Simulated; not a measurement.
Ideal-gas functions of `FC1[SiH2]C1=S` at 500 K and 1 bar, from a frequency run at PBE0-D4/def2-TZVP.

Molar mass 106.2 g/mol, point group C1 (symmetry number 1), electronic degeneracy 1, moments of inertia 125.478, 194.08, 300.249 u Å². Harmonic wavenumbers (cm⁻¹, unscaled): 161, 194, 255, 417, 513, 583, 628, 650, 668, 820, 880, 923, 1158, 1292, 1413, 2243, 2286, 3049.

Use S(trans) = R[1.5 ln M + 2.5 ln T − 1.1517]; rotational temperatures θ = 24.2544 K / I; S(rot) = R[ln(√π/σ · √(T³/θAθBθC)) + 1.5]; for each mode x = 1.438777 ν̃/T, S = R[x/(eˣ − 1) − ln(1 − e⁻ˣ)] and H = RT x/(eˣ − 1); 1 cm⁻¹ = 0.0119627 kJ/mol; R = 8.31446 J/(mol·K).

Problem. By hand: the entropy, in J/(mol·K).

Solution. Translation 177.8. Rotation: θ = 0.1933, 0.125, 0.0808 K, giving 120.7. Vibration, mode by mode: 14.79, 13.27, 11.07, 7.28, 5.79, 4.92, 4.44, 4.22, 4.05, 2.87, 2.51, 2.27, 1.33, 0.97, 0.73, 0.10, 0.09, 0.01, in all 80.7. Electronic 0.0. Sum 379.2 J/(mol·K).

Problem. By hand: H − E and G − E in kJ/mol, counted from the electronic energy.

Solution. Zero-point energy ½ × 18133 × 0.0119627 = 108.5; thermal vibration 23.1; translation, rotation and pV give 4 RT = 16.6. H − E = 148.2 kJ/mol, and G − E = 148.2 − 500 × 379.2/1000 = -41.4 kJ/mol.

Vibration gives 21 % of the entropy. The sum counts one conformer and one mirror image; others add a mixing term.

Wall times of runs on this molecule (8 atoms): PBE0-D4/def2-TZVP relaxation, 5.1 min; PBE0-D4/def2-TZVP vibrational analysis, 8.4 min. They ran on 2 threads of AMD EPYC. The hosts were shared with other jobs. The program was a development build.
